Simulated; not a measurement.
Compare A (`CO[SiH2][BH][AlH2]`) with its isomer B (`CO[B]([AlH2])[SiH3]`).

Program: an electronic-structure code. Geometries: PBE0-D4/def2-TZVP. ΔE: electronic, gas phase. CCSD(T)/CBS is the MP2 limit (def2-TZVPP, def2-QZVPP) plus CCSD(T) − MP2 in def2-TZVPP, frozen cores. Functionals use def2-TZVPP. B3LYP here is the variant with VWN-RPA as its local correlation; programs differ in this. Each species was taken in one conformer, which may not be the lowest.

Which isomer does CCSD(T)/CBS put lower? Give the gap. (An estimate is asked.)

The program gave: B, by 10.1 kcal/mol.

Give E(B) − E(A) in kcal/mol with PBE-D4, B3LYP-D4, B3LYP, r2SCAN-D4, B2PLYP, CCSD(T)/def2-TZVPP, ωB97M-V. (Estimate.)

Computed: PBE-D4 -14.1, B3LYP-D4 -11.5, B3LYP -11.3, r2SCAN-D4 -11.1, B2PLYP -10.8, CCSD(T)/def2-TZVPP -10.8, ωB97M-V -10.7. None reverses the order clearly.

Largest T1 diagnostic: 0.015.

From PBE to PBE0 (25 % exact exchange), in def2-TZVPP and without D4, E(B) − E(A) moves by +1.9 kcal/mol. In def2-TZVPP, CCSD(T) changes the Hartree–Fock value by −5.2 kcal/mol (the triples alone add −1.3 kcal/mol) and MP2 changes it by −4.7 kcal/mol.

Wall-clock times of runs on species here (13 atoms): PBE-D4/def2-TZVPP single point (2 runs), 2.9 to 3.3 s each; CCSD(T)/def2-TZVPP single point (2 runs), 2.8 to 3 min each. They ran on 4 threads of Arm Neoverse V1 or Arm Neoverse V2. The hosts were shared, so the times are rough. The program was a development build.
